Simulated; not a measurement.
Reaction (formal exchange of groups at a C–C bond): `CCC(C)CC` + `OB(O)O[SiH3]` → `C[SiH2]OB(O)O` + `CCC(C)C`

Gas-phase electronic energies from the program, PBE0-D4/def2-TZVP geometries. CCSD(T)/CBS adds triple-zeta CCSD(T) − MP2 to the extrapolated MP2 energy (def2 sets, frozen cores). Functionals use def2-TZVPP. B3LYP here is the variant with VWN-RPA as its local correlation; programs differ in this. Each species was taken in one conformer, which may not be the lowest.

`CCC(C)CC`:

```xyz
20

C     0.608   -1.185    1.856
C    -0.385   -1.373    0.719
C    -0.281   -0.359   -0.424
C     1.061   -0.448   -1.139
C    -0.589    1.061    0.048
C    -0.770    2.065   -1.079
H     0.488   -0.215    2.344
H     0.469   -1.953    2.620
H     1.642   -1.256    1.508
H    -1.403   -1.335    1.124
H    -0.263   -2.379    0.301
H    -1.060   -0.632   -1.149
H     1.073    0.158   -2.047
H     1.283   -1.479   -1.430
H     1.877   -0.098   -0.501
H     0.210    1.406    0.714
H    -1.502    1.036    0.655
H     0.148    2.199   -1.656
H    -1.552    1.741   -1.772
H    -1.056    3.045   -0.692
```

`OB(O)O[SiH3]`:

```xyz
10

O    -0.337    0.830   -1.445
B    -0.237   -0.425   -0.920
O    -0.458   -1.513   -1.716
O     0.084   -0.576    0.398
Si    0.396    0.561    1.555
H    -0.566    0.823   -2.376
H    -0.360   -2.338   -1.237
H     1.572    1.384    1.178
H    -0.784    1.437    1.760
H     0.688   -0.184    2.803
```

`C[SiH2]OB(O)O`:

```xyz
13

C    -0.531   -1.713   -0.888
Si   -0.715    0.119   -1.129
O     0.447    0.961   -0.299
B     0.723    1.024    1.033
O    -0.003    0.273    1.914
O     1.722    1.829    1.507
H     0.452   -2.057   -1.221
H    -0.651   -1.972    0.166
H    -1.290   -2.250   -1.464
H    -0.525    0.490   -2.555
H    -2.060    0.575   -0.688
H     0.275    0.409    2.822
H     2.158    2.312    0.801
```

`CCC(C)C`:

Z-matrix (Å, degrees):
```
C
C 1 1.519
H 1 1.094 2 111.0
H 1 1.092 2 112.0 3 120.3
H 1 1.092 2 111.1 3 -119.7
C 2 1.527 1 114.7 3 -56.1
H 2 1.098 1 109.7 3 -178.7
H 2 1.096 1 109.1 3 65.7
C 6 1.522 2 112.3 1 -62.6
C 6 1.522 2 110.4 1 173.6
H 6 1.099 2 107.5 1 56.0
H 9 1.092 6 112.2 2 60.5
H 9 1.095 6 110.5 2 -59.9
H 9 1.093 6 111.0 2 -179.2
H 10 1.093 6 111.4 2 -177.8
H 10 1.095 6 110.6 2 62.5
H 10 1.093 6 111.4 2 -57.2
```

(1) Is it downhill or uphill in electronic energy at CCSD(T)/CBS, and by how much? (An estimate is asked.)

(2) What do these levels give: PBE-D4, PBE0-D4, ωB97M-V, r2SCAN, PBE0, B3LYP, CCSD/def2-TZVPP, CCSD(T)/def2-TZVPP, HF/def2-QZVPP, MP2/def2-QZVPP, SCS-MP2/def2-QZVPP, HF/CBS(def2)? (Best estimate.)

Largest T1 diagnostic among the species: 0.012.

Results:

(1) The calculation gave: Downhill: ΔE = -55.1 kJ/mol.

(2) Computed: PBE-D4 -58.1, PBE0-D4 -57.6, ωB97M-V -57.6, r2SCAN -61.3, PBE0 -59.0, B3LYP -59.0, CCSD/def2-TZVPP -53.4, CCSD(T)/def2-TZVPP -53.3, HF/def2-QZVPP -54.4, MP2/def2-QZVPP -55.6, SCS-MP2/def2-QZVPP -53.2, HF/CBS(def2) -54.4 kJ/mol.

Wall times of runs on species here (10 to 20 atoms): PBE0-D4/def2-TZVPP single point (4 runs), 2.5 to 21 s each on 2 to 4 threads, plus one NVIDIA H100 GPU for 3 of the runs; PBE-D4/def2-TZVPP single point (4 runs), 2.2 to 20 s each on 2 to 4 threads, plus one NVIDIA H100 GPU for 3 of the runs; B97M-V/def2-TZVPP single point (2 runs), 7.5 to 17 s each on 2 to 4 threads, plus one NVIDIA H100 GPU for one of the runs; MP2/def2-QZVPP single point (4 runs), 4.9 to 24 s each on 2 to 4 threads, plus one NVIDIA H100 GPU for 3 of the runs; CCSD(T)/def2-TZVPP single point (4 runs), 10 s to 2.1 min each on 2 to 4 threads, plus one NVIDIA H100 GPU for 3 of the runs; PBE0-D4/def2-TZVP vibrational analysis, 1.9 min on 4 threads. They ran on AMD EPYC 7R13 or Arm Neoverse V1. The hosts and some GPUs were shared with other jobs. The program was a development build.
